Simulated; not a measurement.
Basis sets compared for cis-RuBr2(CO)4 (RuC4Br2O4). Total charge 0; singlet. Geometry PBE-D4/def2-SVP. The program on 2 threads of AMD EPYC 7R13 on a shared host and a share (18 GiB) of an NVIDIA H100 80GB HBM3; times are rough, and most runs start from earlier orbitals.

```
atom    x (Å)    y (Å)    z (Å)
 Ru1  -0.1208  -0.0379  -0.0177
 Br2  -2.3883   1.1783  -0.0513
  C3   1.5122  -1.0155  -0.0092
  O4   2.4973  -1.6153  -0.0056
 Br5  -1.2405  -2.3088  -0.4778
  C6   0.6243   1.6805   0.3206
  O7   1.0677   2.7253   0.5254
  C8  -0.5665  -0.4135   1.8580
  O9  -0.8910  -0.6515   2.9313
 C10  -0.1929   0.1776  -1.9687
 O11  -0.3015   0.2809  -3.1051
```

In the def2 sets Ru takes a core potential; there is no spin–orbit coupling.

Binding counts from free atoms (Ru quintet, Br doublet, C triplet, O triplet) in the same basis, without a counterpoise term.

```json
{"level": "PBE-D4/def2-SVP", "functions": "207", "energy (Eh)": "-5694.5772", "HOMO (eV)": "-6.17", "LUMO (eV)": "-3.53", "binding per atom (eV)": "5.71", "wall time": "7.5 s"}
{"level": "PBE0-D4/def2-SVP", "functions": "207", "energy (Eh)": "-5694.6617", "HOMO (eV)": "-7.40", "LUMO (eV)": "-2.70", "binding per atom (eV)": "5.32", "wall time": "16 s"}
```

(1) Estimate the rows for PBE-D4/def2-TZVP, PBE0-D4/def2-TZVP (with forces).

Answers

(1) 
| level | functions | energy (Eh) | HOMO (eV) | LUMO (eV) | binding per atom (eV) | wall time |
| --- | --- | --- | --- | --- | --- | --- |
| PBE-D4/def2-TZVP | 384 | -5695.7509 | -6.43 | -3.71 | 5.61 | 3.1 s |
| PBE0-D4/def2-TZVP (with forces) | 384 | -5695.8367 | -7.59 | -2.82 | 5.25 | 6 s |
